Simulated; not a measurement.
# Ligand exchange: CH4O2Si + SiH3(SiH3) → Si2H4O2 + SiH3(CH3)

Species: CH4O2Si `CO[Si]O`, singlet; SiH3(SiH3), singlet; Si2H4O2 `O[Si]O[SiH3]`, singlet; SiH3(CH3) (methylsilane), singlet. The partners trade CH3 for SiH3: O–CH3 and Si–SiH3 bonds give way to O–SiH3 and Si–CH3.

Shapes, held fixed at every level: PBE0-D4/def2-TZVP. Flexible molecules stand in one conformer, not always the lowest. Programs: an electronic-structure code. The zero-point and thermal change to 298 K, harmonic and unscaled (PBE0-D4/def2-TZVP), is -1.4 kJ/mol.

```json
{"level": "SPW92/def2-TZVPP", "kind": "LDA", "ΔH(298 K) (kJ/mol)": "-164.5", "less CCSD(T)/CBS estimate": "+29.2", "core time (sum over the molecules)": "8.2 s"}
{"level": "PBE-D4/def2-TZVPP", "kind": "GGA", "ΔH(298 K) (kJ/mol)": "-164.4", "less CCSD(T)/CBS estimate": "+29.3", "core time (sum over the molecules)": "14 s"}
{"level": "r2SCAN-D4/def2-TZVPP", "kind": "meta-GGA", "ΔH(298 K) (kJ/mol)": "-184.9", "less CCSD(T)/CBS estimate": "+8.8", "core time (sum over the molecules)": "25 s"}
{"level": "B3LYP-D4/def2-TZVPP", "kind": "global hybrid", "ΔH(298 K) (kJ/mol)": "-186.8", "less CCSD(T)/CBS estimate": "+6.9", "core time (sum over the molecules)": "21 s"}
{"level": "B2PLYP/def2-TZVPP", "kind": "double hybrid", "ΔH(298 K) (kJ/mol)": "-193.9", "less CCSD(T)/CBS estimate": "-0.2", "core time (sum over the molecules)": "28 s"}
{"level": "MP2/def2-SVP", "kind": "perturbation theory", "ΔH(298 K) (kJ/mol)": "-184.3", "less CCSD(T)/CBS estimate": "+9.4", "core time (sum over the molecules)": "–"}
{"level": "CCSD/def2-TZVPP", "kind": "coupled cluster or CI", "ΔH(298 K) (kJ/mol)": "-193.3", "less CCSD(T)/CBS estimate": "+0.4", "core time (sum over the molecules)": "–"}
{"level": "CCSD(T)/CBS estimate", "kind": "coupled cluster or CI", "ΔH(298 K) (kJ/mol)": "-193.7", "less CCSD(T)/CBS estimate": "0.0", "core time (sum over the molecules)": "3.3 min"}
```

The highest level, CCSD(T)/CBS estimate, gives ΔH(298 K) = -193.7 kJ/mol; the levels span -193.9 to -164.4. The column of differences is taken from that level and isn't an error. No measured value is set beside it here. The CBS estimate extrapolates MP2 from def2-TZVPP and def2-QZVPP and adds CCSD(T) − MP2 in the triple-zeta set, cores frozen. Core time is wall time times threads, on shared x86 and Arm servers, and rough.

Run times: 32 of the runs behind this (inputs of 8 atoms) needed 0.35 to 85 s of wall time each (median 2.5 s), on 2 to 4 threads of AMD EPYC 7R13 or Arm Neoverse V2 (where recorded), plus one NVIDIA H100 GPU for one of the runs. Of these: CCSD(T)/def2-SVP single point (4 runs), 0.35 to 3.1 s each on 2 to 4 threads; B3LYP-D4/def2-TZVPP single point (4 runs), 0.9 to 4.4 s each on 2 to 4 threads; r2SCAN-D4/def2-TZVPP single point (4 runs), 1.4 to 4.6 s each on 2 to 4 threads; PBE0-D4/def2-TZVP vibrational analysis (4 runs), 18 to 85 s each on 2 to 4 threads. Each time covers all that its run computed. Some hosts and some GPUs were shared, and the program was a development build.
